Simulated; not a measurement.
Cost and result up the ladder for CoBr(CO)4 (CoC₄BrO₄) (10 atoms). Total charge 0; singlet. Geometry: PBE0-D4/def2-SVP.

Cartesian coordinates in Å:
```
Co 0.032 -0.062 -0.060
Br 0.896 -1.676 -1.614
C -0.603 1.120 1.079
O -1.014 1.883 1.814
C 1.185 -0.812 1.129
O 1.921 -1.312 1.835
C -1.575 -0.854 -0.365
O -2.557 -1.380 -0.587
C 0.654 1.178 -1.234
O 1.061 1.916 -1.996
```

The program on 4 threads of Arm Neoverse V2 on a shared host. Times are rough, and most runs start from the orbitals of an earlier one. ωB97X-V/def2-TZVP serves as the yardstick here, not as an exact answer. Differences are given only for rows in sets of like size (and for xTB, whose basis is part of the method), since another set adds its own error. Binding counts from free atoms at the same level (Co quartet, Br doublet, C triplet, O triplet; other spins of the atoms weren't run), without zero-point energy or a counterpoise term.

The 6-31G sets use Cartesian d functions. B3LYP takes the VWN-RPA correlation. Correlated methods freeze 22 core orbitals; core or outer-core shells of Co, Br are correlated, in sets that lack core-valence functions.

Run but left out: HF/STO-3G, HF/6-31G (restricted singlet, unstable in another Hartree–Fock run and untested here); MP2/def2-TZVP (restricted singlet, unstable towards broken spin symmetry).

Correlated methods converge slowly with the basis.

```csv
level,functions,wall time,binding energy per atom (eV),difference from ωB97X-V/def2-TZVP (eV),remarks
PBE-D4/def2-SVP,175,2.4 s,5.84,–,–
B3LYP-D4/6-31G,130,3.3 s,4.76,–,–
PBE0-D4/def2-SVP,175,4.4 s,5.30,–,–
PBE-D4/def2-TZVP,341,5.5 s,5.69,0.49,–
revPBE-D4/def2-TZVP,341,5.5 s,5.46,0.26,–
PBE-D4/def2-TZVPD,413,9.5 s,5.68,0.48,–
r2SCAN-D4/def2-TZVP (with forces),341,13 s,5.38,0.18,–
PBE0-D4/def2-TZVP,341,14 s,5.22,0.01,–
r2SCAN-D4/def2-TZVPD,413,18 s,5.37,0.17,–
RPA@PBE/def2-TZVP,341,21 s,4.82,-0.39,test for broken spin undecided
PBE0-D4/def2-TZVPD,413,22 s,5.21,0.01,–
ωB97X-V/def2-TZVP,341,27 s,5.20,0.00,–
```
